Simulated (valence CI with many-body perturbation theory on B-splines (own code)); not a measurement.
Rf²²⁺: electric-dipole lines

Method: valence CI with perturbative core correlation (CI+MBPT): four valence electrons over a frozen Dirac-Fock core [Xe] 4f14 5d10, a basis of 7 s, 7 p, 7 d, 7 f, 4 g, 2 h functions for each j, with the one-electron correlation potential Σ1, the two-electron term Σ2, the three-electron term Σ3, Breit, model QED; selected CI, second order for the rest, scaled by the run's own slope (own B-spline code, finite nucleus).

No measured spectrum was set against this ion. As an estimate, terms of the open shell hold to a few per cent of their energy, and close levels can change places; configurations with another count of f electrons can be misplaced by thousands of cm⁻¹. The start configuration was taken from a lighter ion of the sequence.

Lines 151 to 200 of 532 in falling wavelength, among levels below 363050 cm⁻¹, chosen from the strongest by gf and those to the six lowest levels. Wavelengths and rates use the calculated energies, so an error of 2000 cm⁻¹ moves a line at 76.01 nm by 1.5 % and its rate by three times that or more. Electric multipoles are in the length gauge, E1 and E2 with the static RPA response of the core. Weak lines are less certain than strong ones. Lines between different terms over intervals too small for the method are left out, as are lines whose strength nearly cancels. Where a level lies close to another of its J and parity, the split of strength between their lines is uncertain. The highest levels of a list are the least certain.

Levels are named by their leading jj configuration (3d3/2^4 stands for four electrons in 3d with j = 3/2), which in mixed levels can hold well under half, so a name can repeat and another be missing. Letters in brackets count levels of one name in rising energy.

```
λ vac (nm)                       Upper                       Lower   A (s⁻¹)  S (a.u.)
     76.01     (5f5/2 5f7/2^3) J=4 [d]  (5f5/2 5f7/2^2 6s) J=5 [e]  6.76e+05  1.32e-03
     75.66  (5f5/2^2 5f7/2 6s) J=4 [d]      (5f5/2 5f7/2 6s^2) J=3  7.76e+04  1.49e-04
     75.60   (5f5/2^2 5f7/2^2) J=5 [e]  (5f5/2 5f7/2^2 6s) J=5 [c]  1.05e+06  2.46e-03
     75.53   (5f5/2^2 5f7/2^2) J=8 [c]      (5f5/2 5f7/2^2 6s) J=9  2.56e+06  9.27e-03
     75.39   (5f5/2^2 5f7/2^2) J=4 [f]  (5f5/2 5f7/2^2 6s) J=3 [d]  5.54e+05  1.05e-03
     75.32     (5f5/2 5f7/2^3) J=6 [a]  (5f5/2 5f7/2^2 6s) J=6 [d]  6.67e+05  1.83e-03
     75.31        (5f7/2^3 6s) J=5 [a]          (5f7/2^2 6s^2) J=4  2.52e+06  5.84e-03
     75.31   (5f5/2^2 5f7/2^2) J=4 [e]  (5f5/2 5f7/2^2 6s) J=3 [b]  6.30e+05  1.20e-03
     75.26     (5f5/2^3 5f7/2) J=4 [c]  (5f5/2^2 5f7/2 6s) J=5 [c]  9.02e+05  1.71e-03
     74.94   (5f5/2^2 5f7/2^2) J=3 [b]  (5f5/2^2 5f7/2 6s) J=3 [d]  1.13e+06  1.64e-03
     74.72  (5f5/2^2 5f7/2 6s) J=5 [d]      (5f5/2 5f7/2 6s^2) J=5  7.63e+04  1.73e-04
     74.67   (5f5/2^2 5f7/2^2) J=6 [c]  (5f5/2 5f7/2^2 6s) J=6 [b]  4.32e+05  1.16e-03
     74.59     (5f5/2 5f7/2^3) J=6 [a]  (5f5/2 5f7/2^2 6s) J=5 [d]  1.27e+06  3.38e-03
     74.57     (5f5/2 5f7/2^3) J=5 [c]  (5f5/2 5f7/2^2 6s) J=5 [e]  1.04e+06  2.35e-03
     74.53     (5f5/2^3 5f7/2) J=4 [b]  (5f5/2^2 5f7/2 6s) J=4 [b]  7.77e+05  1.43e-03
     74.46   (5f5/2^2 5f7/2^2) J=5 [e]  (5f5/2 5f7/2^2 6s) J=6 [c]  6.70e+05  1.50e-03
     73.96   (5f5/2^2 5f7/2^2) J=4 [c]  (5f5/2 5f7/2^2 6s) J=3 [a]  8.78e+05  1.58e-03
     73.89     (5f5/2 5f7/2^3) J=5 [c]        (5f7/2^3 6s) J=4 [a]  7.93e+05  1.74e-03
     73.86  (5f5/2 5f7/2^2 6s) J=4 [a]      (5f5/2 5f7/2 6s^2) J=3  4.89e+05  8.75e-04
     73.78  (5f5/2 5f7/2^2 6s) J=4 [a]      (5f5/2 5f7/2 6s^2) J=4  8.54e+04  1.52e-04
     73.76     (5f5/2 5f7/2^3) J=4 [d]  (5f5/2 5f7/2^2 6s) J=4 [f]  5.88e+05  1.05e-03
     73.60   (5f5/2^2 5f7/2^2) J=5 [a]  (5f5/2^2 5f7/2 6s) J=6 [c]  4.07e+05  8.80e-04
     73.44  (5f5/2^2 5f7/2 6s) J=4 [a]          (5f5/2^2 6s^2) J=4  1.35e+05  2.38e-04
     73.29   (5f5/2^2 5f7/2^2) J=5 [d]  (5f5/2 5f7/2^2 6s) J=5 [b]  4.98e+05  1.06e-03
     73.26  (5f5/2^2 5f7/2 6s) J=1 [a]          (5f5/2^2 6s^2) J=2  8.03e+05  4.68e-04
     73.21  (5f5/2 5f7/2^2 6s) J=2 [b]      (5f5/2 5f7/2 6s^2) J=2  1.25e+06  1.21e-03
     73.17     (5f5/2 5f7/2^3) J=5 [a]  (5f5/2 5f7/2^2 6s) J=5 [d]  6.08e+05  1.29e-03
     72.96   (5f5/2^2 5f7/2^2) J=4 [f]  (5f5/2 5f7/2^2 6s) J=3 [c]  7.63e+05  1.32e-03
     72.91   (5f5/2^2 5f7/2^2) J=2 [f]  (5f5/2 5f7/2^2 6s) J=3 [d]  8.84e+05  8.45e-04
     72.86   (5f5/2^2 5f7/2^2) J=2 [f]  (5f5/2 5f7/2^2 6s) J=1 [c]  2.04e+06  1.94e-03
     72.45  (5f5/2^2 5f7/2 6s) J=2 [b]          (5f5/2^2 6s^2) J=2  1.00e+06  9.43e-04
     72.35        (5f7/2^3 6s) J=3 [a]          (5f7/2^2 6s^2) J=2  1.70e+06  2.23e-03
     72.25     (5f5/2 5f7/2^3) J=4 [a]  (5f5/2 5f7/2^2 6s) J=4 [d]  6.07e+05  1.02e-03
     71.98            (5f7/2^3 6s) J=7          (5f7/2^2 6s^2) J=6  2.77e+05  7.64e-04
     71.96     (5f5/2^3 5f7/2) J=5 [b]  (5f5/2^2 5f7/2 6s) J=4 [a]  6.77e+05  1.37e-03
     71.70  (5f5/2^2 5f7/2 6s) J=4 [d]      (5f5/2 5f7/2 6s^2) J=5  4.32e+05  7.07e-04
     71.67     (5f5/2^3 5f7/2) J=6 [b]  (5f5/2^2 5f7/2 6s) J=5 [c]  4.42e+05  1.04e-03
     71.40   (5f5/2^2 5f7/2^2) J=6 [e]  (5f5/2 5f7/2^2 6s) J=5 [d]  1.80e+06  4.19e-03
     71.35     (5f5/2 5f7/2^3) J=6 [a]  (5f5/2 5f7/2^2 6s) J=7 [c]  4.33e+05  1.01e-03
     71.22  (5f5/2 5f7/2^2 6s) J=5 [a]      (5f5/2 5f7/2 6s^2) J=5  2.44e+05  4.79e-04
     71.02   (5f5/2^2 5f7/2^2) J=4 [c]  (5f5/2 5f7/2^2 6s) J=4 [a]  1.06e+06  1.68e-03
     70.93  (5f5/2 5f7/2^2 6s) J=3 [a]      (5f5/2 5f7/2 6s^2) J=3  1.87e+05  2.30e-04
     70.86     (5f5/2 5f7/2^3) J=4 [c]        (5f7/2^3 6s) J=5 [a]  5.68e+05  8.98e-04
     70.86  (5f5/2^2 5f7/2 6s) J=5 [b]          (5f5/2^2 6s^2) J=4  6.07e+04  1.17e-04
     70.80  (5f5/2 5f7/2^2 6s) J=2 [a]      (5f5/2 5f7/2 6s^2) J=3  3.47e+05  3.04e-04
     70.43   (5f5/2^2 5f7/2^2) J=4 [e]  (5f5/2 5f7/2^2 6s) J=3 [a]  6.23e+05  9.67e-04
     70.40  (5f5/2 5f7/2^2 6s) J=7 [c]      (5f5/2 5f7/2 6s^2) J=6  1.72e+06  4.45e-03
     70.37   (5f5/2^2 5f7/2^2) J=5 [d]  (5f5/2 5f7/2^2 6s) J=6 [b]  6.88e+05  1.30e-03
     69.98  (5f5/2 5f7/2^2 6s) J=3 [e]          (5f7/2^2 6s^2) J=4  6.19e+05  7.33e-04
     69.86  (5f5/2 5f7/2^2 6s) J=1 [a]          (5f5/2^2 6s^2) J=0  3.08e+05  1.56e-04
```

The calculation behind this took 6.7 min on one thread of Intel Xeon at 2.3 GHz. The host was shared, so the time is rough.
